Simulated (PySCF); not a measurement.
A species of formula C5H11NO2Si has this rotational fingerprint, computed with PBE0/pcSseg-1 in PySCF (dipole) on a GFN2-xTB geometry, gas phase:

| Item | Value |
| --- | --- |
| Rotational constants | A = 4082, B = 576.2, C = 568.3 MHz |
| Dipole components | \|μa\| = 1.18 D, \|μb\| = 0.22 D, \|μc\| = 0.51 D |
| Inertial defect | -111.61 u·Å² |
| κ | -1.00 |

Question: Which structure is it? (One computed conformer of each.)
A. `[H]/[N:5]=[CH:4]/[C:2]([CH3:1])([CH3:3])[SiH2:6][O:7][CH:8]=[O:9]` with C1–C2–C4–N5 102°, C1–C2–Si6–O7 -174°, C2–Si6–O7–C8 1°, Si6–O7–C8–O9 -7°
B. `[O:1]=[C:2]([OH:3])[C@H:4]1[CH2:5][C@H:6]([NH:7][SiH3:8])[CH2:9]1` with O1–C2–O3–H 0°, O1–C2–C4–C5 110°, C5–C6–N7–Si8 91°, C2–C4–C5–C6 108°, C4–C5–C6–N7 129°, C5–C6–C9–C4 -9°, C2–C4–C9–C6 -105°
C. `[CH3:1][O:2]/[C:3](=[CH:4]/[SiH3:5])[CH2:6][C:7]([NH2:8])=[O:9]` with C1–O2–C3–C4 1°, O2–C3–C6–C7 -86°, C3–C6–C7–N8 63°, C6–C7–N8–H -176° and -8°
D. `[CH3:1]/[C:2](=[N:3]/[SiH3:4])[C@@H:5]([CH3:6])[O:7][CH:8]=[O:9]` with C1–C2–C5–C6 100°, C2–C5–O7–C8 66°, C5–O7–C8–O9 2°

Answer: B. It is O=C(O)[C@H]1C[C@H](N[SiH3])C1, a near-prolate asymmetric top, point group C1. The candidates at the same level (rigid rotor, commonest isotopes):

```
                       SMILES  A (MHz)  B (MHz)  C (MHz)  μa (D)  μb (D)  μc (D)  Δ (u·Å²)  point group                        rotor
       CO/C(=C/[SiH3])CC(N)=O     1322     1237    701.7    1.57    4.56    0.49    -70.76           C1               asymmetric top
O=C(O)[C@H]1C[C@H](N[SiH3])C1     4082    576.2    568.3    1.18    0.22    0.51   -111.61           C1  near-prolate asymmetric top
  C/C(=N/[SiH3])[C@@H](C)OC=O     1449     1212     1059    1.09    1.02    2.35   -288.49           C1               asymmetric top
    [H]/N=C/C(C)(C)[SiH2]OC=O     2025     1133     1072    1.62    0.44    0.59   -223.94           C1               asymmetric top
```

`CO/C(=C/[SiH3])CC(N)=O` has B 115 % too high; `C/C(=N/[SiH3])[C@@H](C)OC=O` has B 110 % too high; `[H]/N=C/C(C)(C)[SiH2]OC=O` has B 97 % too high. No structure here is proved a minimum.

Cost: 4 timed runs behind this (PBE0/pcSseg-1 NMR shielding; inputs of 20 atoms) took 37 to 76 s of wall time each, on one thread of various Arm Neoverse and Intel Xeon processors. The hosts were shared, so the times are rough.
